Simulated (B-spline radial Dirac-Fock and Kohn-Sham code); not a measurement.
Form factor and incoherent scattering function of U⁶⁷⁺

System: U⁶⁷⁺ in the configuration [Ar] 3d7.

Input of the calculation (task.json; shells as n, l, electrons):

```json
{"items": [{
  "Z": 92,
  "q": 67,
  "cfg": [[1, 0, 2], [2, 0, 2], [2, 1, 6], [3, 0, 2], [3, 1, 6], [3, 2, 7]],
  "A": 238,
  "rrms": 5.8571,
  "do": ["scatter"],
  "s": [0.0, 0.09, 0.11, 0.14, 0.17, 0.21, 0.26, 0.32, 0.39, 0.48, 0.59, 0.73, 0.9, 1.11, 1.37, 1.7, 2.09, 2.58, 3.19, 3.93, 4.85, 5.99, 7.39],
  "pz": [0, 0.1, 0.15, 0.21, 0.31, 0.46, 0.67, 0.98, 1.4, 2.1, 3.1, 4.5, 6.5, 9.6, 14.0, 20.0, 30.0, 44.0, 64.0, 94.0, 140.0],
  "hv_scatter": [5000, 10000, 17479.3, 50000, 100000, 200000, 500000, 1000000]
}]}
```

Command: `python xray_run.py task.json out`

Method: Dirac-Fock densities. Computed with a B-spline atomic structure program. f₀ is the Fourier transform of the spherical electron density, S the Waller-Hartree incoherent function, and s = sin θ/λ.

```
s (Å⁻¹)      f₀       S
      0  25.000   0.000
   0.09  24.978   0.019
   0.11  24.968   0.029
   0.14  24.948   0.046
   0.17  24.923   0.068
   0.21  24.883   0.104
   0.26  24.821   0.159
   0.32  24.730   0.240
   0.39  24.600   0.355
   0.48  24.398   0.534
   0.59  24.098   0.798
   0.73  23.638   1.200
    0.9  22.971   1.778
   1.11  22.005   2.602
   1.37  20.639   3.745
    1.7  18.733   5.300
   2.09  16.400   7.154
   2.58  13.616   9.334
   3.19  10.710  11.667
   3.93   8.210  13.924
   4.85   6.404  16.048
   5.99   5.251  17.991
   7.39   4.336  19.726
```

f₀ starts at the number of electrons, 25, and has fallen to half at s ≈ 2.81 Å⁻¹. The sum of ⟨r²⟩ over the electrons is 0.3605 bohr².
